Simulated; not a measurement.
`BOCO[SiH3]`. The species carries charge 0 and has multiplicity 1.

Z-matrix (Å, degrees):
```
C
O 1 1.412
O 1 1.381 2 110.5
H 1 1.096 2 106.6 3 120.7
H 1 1.094 2 110.0 3 -119.4
B 2 1.345 1 121.7 3 107.8
Si 3 1.657 1 123.5 2 58.5
H 6 1.201 2 119.9 1 2.5
H 6 1.195 2 116.9 1 -178.1
H 7 1.483 3 111.9 1 -79.4
H 7 1.481 3 105.5 1 161.2
H 7 1.488 3 109.4 1 42.0
```

Task: What are the harmonic wavenumbers in cm⁻¹ at PBE0-D4/def2-TZVP (finite differences of forces, unscaled)? (An estimate is asked.)

Result: the program gave: 49, 71, 131, 196, 370, 413, 556, 714, 738, 776, 939, 945, 962, 971, 1035, 1045, 1152, 1208, 1220, 1298, 1382, 1460, 1526, 2216, 2242, 2259, 2555, 2664, 3031, 3093.

Task: Is this a minimum?

Result: Yes, all 30 modes are real.

Task: Give the ideal-gas thermochemistry at 298.15 K and 1 bar (rigid rotor, harmonic oscillator; point group C1, symmetry number 1).

Result: Zero-point energy 222.6 kJ/mol; H(298) − E = 243.8 kJ/mol; entropy 351.5 J/(mol·K), of which translation 165.0, rotation 110.5, vibration 76.1; G(298) − E = 139.0 kJ/mol. Modes under 100 cm⁻¹ are hindered rotations or soft bends, so the harmonic entropy is rough.

Task: And at 400, 500, 600, 800 and 1000 K?

Result: 
```csv
T (K),H − E (kJ/mol),S (J/mol/K),G − E (kJ/mol)
400,256.0,386.5,101.4
500,270.4,418.4,61.1
600,286.7,448.2,17.8
800,324.1,501.8,-77.3
1000,366.3,548.8,-182.5
```

Wall times of runs on this molecule (12 atoms): PBE0-D4/def2-TZVP relaxation, 36 s; PBE0-D4/def2-TZVP vibrational analysis, 3.2 min. They ran on 4 threads of Arm Neoverse V2 (where recorded). Some hosts were shared with other jobs. The program was a development build.
